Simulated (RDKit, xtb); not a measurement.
Molecule: sum formula SiBr2F2 (charge 0, singlet). SMILES: F[Si](F)(Br)Br

Atoms: F1, Si2, F3, Br4, Br5. Bonds: F1-Si2, Si2-F3, Si2-Br4, Si2-Br5.

Optimised bond lengths (Å) and angles (degrees) at several levels: GFN-FF with xtb; UFF with RDKit; GFN1-xTB with xtb.

```
coordinate  GFN-FF    UFF  GFN1-xTB
----------  ------  -----  --------
F1-Si2       1.594  1.686     1.581
Si2-F3       1.594  1.686     1.581
Si2-Br4      2.235  2.255     2.233
F1-Si2-F3    107.5  109.5     107.0
F1-Si2-Br4   107.9  109.5     108.8
```
